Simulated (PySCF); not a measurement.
Compound: C3H14ClNSi3.
SMILES: `CC[Si@H](Cl)[SiH2][SiH2]NC`

Torsions of this conformer, `[CH3:1][CH2:2][Si@H:3]([Cl:4])[SiH2:5][SiH2:6][NH:7][CH3:8]`: C1–C2–Si3–Cl4 174°, C2–Si3–Si5–Si6 54°, Si3–Si5–Si6–N7 -175°, Si5–Si6–N7–C8 -171°.

The closed-shell ground state was solved at several levels (PySCF, density fitting, gas phase, non-relativistic). One conformer (not necessarily the lowest) at the PBE0-D3(BJ)/def2-SVP geometry, without solvent, vibrations or thermal averaging.

```csv
level,basis functions,total energy (Eh),HOMO (eV),LUMO (eV),gap (eV),dipole (D)
PBE0/pcSseg-1,234,-1505.4442,-6.78,-0.31,6.47,2.93
wB97X-D/def2-SVPD,291,-1505.6608,-8.69,1.37,10.06,2.83
```

Q: What might KT3/pcSseg-1 (234 basis functions) give for the same quantities?

A: Total energy -1518.9562 Eh, HOMO -5.53 eV, LUMO -1.10 eV, gap 4.43 eV, dipole 2.76 D.

Q: Over all these levels, which gives the widest orbital gap and which the narrowest?

A: wB97X-D/def2-SVPD (range-separated hybrid) has the widest, 10.06 eV, and KT3/pcSseg-1 (GGA) the narrowest, 4.43 eV. Functional and basis both differ between the two, so the spread mixes both effects.

Q: How far do the dipole and the HOMO energy spread over the levels?

A: The dipole runs from 2.76 to 2.93 D (mean 2.84 D) and the HOMO from -8.69 to -5.53 eV.

The pairwise dispersion term of wB97X-D wasn't added to the energies; at a given geometry it leaves orbitals and properties as they are.

Wall times with 22 atoms in the input: PBE0/pcSseg-1 NMR shielding, 77 s; KT3/pcSseg-1 NMR shielding, 2.1 min; TDDFT wB97X-D/def2-SVPD, 7.6 min. They ran on one thread (processor not recorded). This isn't a like-for-like benchmark.
